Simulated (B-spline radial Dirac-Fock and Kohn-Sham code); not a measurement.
ΔSCF core binding energies without Breit or QED terms, calculated with an atomic code on a B-spline grid.

A sound run for neutral polonium, configuration [Xe] 4f14 5d10 6s2 6p4: The ground state converged in 10 iterations, with total energy -22230.88579 Ha, virial ratio 1.85259 and highest orbital energy -8.22 eV. ΔSCF binding energies: K (1s) 93638.5 eV, L3 (2p3/2) 13859.8 eV, M5 (3d5/2) 2691.9 eV.

A second run, with one unsound setting: The ground state had not converged after 82 iterations, with total energy -22230.78102 Ha, virial ratio 1.85407 and highest orbital energy -8.82 eV. ΔSCF binding energies: K (1s) 93638.1 eV, L3 (2p3/2) 13858.7 eV, M5 (3d5/2) 2689.8 eV (not all states converged, so these are not final).

```
iter   energy (Ha)        error
   1   -22229.64797886  2.34e+00
   2   -22230.42067876  2.05e-01
   3   -22230.42937407  2.03e-01
   4   -22230.43790351  2.01e-01
   5   -22230.44627035  1.99e-01
   6   -22230.45447778  1.97e-01
   7   -22230.46252891  1.96e-01
   8   -22230.47042680  1.94e-01
   9   -22230.47817445  1.92e-01
  17   -22230.53508704  1.78e-01
  25   -22230.58392731  1.65e-01
  33   -22230.62586398  1.52e-01
  41   -22230.66189162  1.41e-01
  49   -22230.69285769  1.31e-01
  57   -22230.71948511  1.21e-01
  65   -22230.74239120  1.12e-01
  73   -22230.76210360  1.04e-01
  81   -22230.77907371  9.66e-02
  82   -22230.78102203  9.57e-02
```

Q: Which fault fits the second run best?
A. functional not served
B. spline order too low
C. damping too heavy
D. box too small

A: C. The input had damp = 0.995; ndamp = 100: damp is so close to 1 that the orbitals hardly move in each step.
